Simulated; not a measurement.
Ideal-gas functions of `CNBBr` at 600 K and 1 bar, from a frequency run at PBE0-D4/def2-TZVP.

Molar mass 121.77 g/mol, point group Cs (symmetry number 1), electronic degeneracy 1, moments of inertia 13.307, 309.44, 319.577 u Å². Harmonic wavenumbers (cm⁻¹, unscaled): 162, 188, 216, 337, 682, 716, 854, 1000, 1073, 1147, 1167, 1315, 1453, 1486, 1490, 1565, 2666, 3042, 3099, 3150, 3614.

Use S(trans) = R[1.5 ln M + 2.5 ln T − 1.1517]; rotational temperatures θ = 24.2544 K / I; S(rot) = R[ln(√π/σ · √(T³/θAθBθC)) + 1.5]; for each mode x = 1.438777 ν̃/T, S = R[x/(eˣ − 1) − ln(1 − e⁻ˣ)] and H = RT x/(eˣ − 1); 1 cm⁻¹ = 0.0119627 kJ/mol; R = 8.31446 J/(mol·K).

By hand: the entropy, in J/(mol·K).

Translation 183.3. Rotation: θ = 1.8227, 0.0784, 0.0759 K, giving 115.8. Vibration, mode by mode: 16.23, 15.01, 13.88, 10.31, 5.09, 4.77, 3.67, 2.79, 2.43, 2.11, 2.03, 1.53, 1.18, 1.10, 1.09, 0.95, 0.10, 0.05, 0.04, 0.04, 0.01, in all 84.4. Electronic 0.0. Sum 383.5 J/(mol·K).

By hand: H − E and G − E in kJ/mol, counted from the electronic energy.

Zero-point energy ½ × 30422 × 0.0119627 = 182.0; thermal vibration 27.4; translation, rotation and pV give 4 RT = 20.0. H − E = 229.4 kJ/mol, and G − E = 229.4 − 600 × 383.5/1000 = -0.7 kJ/mol.

Vibration gives 22 % of the entropy. The sum counts one conformer and one mirror image; others add a mixing term.

Wall times of runs on this molecule (9 atoms): PBE0-D4/def2-TZVP relaxation, 21 s; PBE0-D4/def2-TZVP vibrational analysis, 95 s. They ran on 4 threads of Arm Neoverse V2 (where recorded). Some hosts were shared with other jobs. The program was a development build.
